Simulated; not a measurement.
Consider the formal exchange of groups at the Si–Si bond: `C#C[SiH2][SiH2]C` + `CCC=O` → `C[SiH2]C=O` + `C#C[SiH2]CC`.

Isolated molecules relaxed with PBE0-D4/def2-TZVP; ΔE leaves out vibrations. CCSD(T)/CBS adds triple-zeta CCSD(T) − MP2 to the extrapolated MP2 energy (def2 sets, frozen cores). Functionals use def2-TZVPP. B3LYP here is the variant with VWN-RPA as its local correlation; programs differ in this. One conformer a species, not always the lowest.

`C#C[SiH2][SiH2]C`:

```xyz
13

C     1.627    2.139    1.347
C     1.439    1.471    0.359
Si    1.096    0.407   -1.086
Si   -0.301   -1.336   -0.383
C    -1.836   -0.654    0.450
H     1.801    2.733    2.214
H     0.438    1.237   -2.131
H     2.386   -0.096   -1.629
H     0.466   -2.199    0.559
H    -0.667   -2.168   -1.565
H    -1.558   -0.026    1.299
H    -2.417   -0.046   -0.247
H    -2.473   -1.463    0.813
```

`CCC=O`:

```xyz
10

C     0.224    0.493    1.025
C     0.292    0.251   -0.478
C    -0.558   -0.913   -0.887
O    -0.180   -1.856   -1.525
H     0.781    1.391    1.299
H    -0.808    0.627    1.359
H     0.649   -0.347    1.578
H     1.313    0.077   -0.821
H    -0.097    1.132   -1.006
H    -1.617   -0.857   -0.543
```

`C[SiH2]C=O`:

Z-matrix (Å, degrees):
```
C
Si 1 1.860
H 1 1.092 2 110.3
H 1 1.092 2 110.3 3 -119.0
H 1 1.092 2 111.2 3 120.5
C 2 1.926 1 109.6 3 59.4
H 2 1.490 1 112.8 3 -59.6
H 2 1.490 1 112.8 3 178.3
O 6 1.206 2 122.1 1 -0.2
H 6 1.118 2 118.9 1 179.8
```

`C#C[SiH2]CC`:

Cartesian coordinates in Å:
```
C 1.263 0.291 2.606
C 0.544 -0.248 1.800
Si -0.526 -1.043 0.547
C -0.080 -0.417 -1.159
C -0.233 1.093 -1.317
H 1.896 0.763 3.322
H -0.344 -2.515 0.644
H -1.938 -0.711 0.877
H -0.712 -0.948 -1.882
H 0.949 -0.725 -1.371
H -1.263 1.410 -1.137
H 0.403 1.630 -0.608
H 0.042 1.419 -2.323
```

| level | ΔE (kcal/mol) | difference from CCSD(T)/CBS |
| --- | --- | --- |
| B3LYP-D4 | 3.6 | 0.4 |
| ωB97X-V | 4.1 | 0.9 |
| B2PLYP | 3.3 | 0.1 |
| r2SCAN | 4.5 | 1.3 |
| B3LYP | 3.7 | 0.5 |
| HF/def2-TZVPP | 3.9 | 0.7 |
| MP2/def2-TZVPP | 2.7 | -0.5 |
| HF/def2-QZVPP | 3.7 | 0.5 |
| MP2/def2-QZVPP | 2.5 | -0.7 |
| MP2/CBS(def2) | 2.4 | -0.8 |
| CCSD(T)/CBS | 3.2 | 0 |

Largest T1 diagnostic among the species: 0.014.

CCSD(T)/CBS has its own doubt, a few kJ/mol and more with outer-core shells, so smaller differences from it don't rank the levels.

Wall-clock times of runs on species here (10 to 13 atoms): PBE0-D4/def2-TZVPP single point (4 runs), 1.1 to 3.7 s each; B3LYP-D4/def2-TZVPP single point (4 runs), 1.8 to 6 s each; wB97X-V/def2-TZVPP single point (4 runs), 3.3 to 9.5 s each; MP2/def2-QZVPP single point (4 runs), 9 to 30 s each; PBE0-D4/def2-TZVP vibrational analysis (2 runs), 49 s to 2.4 min each; CCSD(T)/def2-TZVPP single point (4 runs), 33 s to 3.2 min each. They ran on 2 to 4 threads of AMD EPYC 7B13 or Arm Neoverse V2. The hosts were shared with other jobs. The program was a development build.
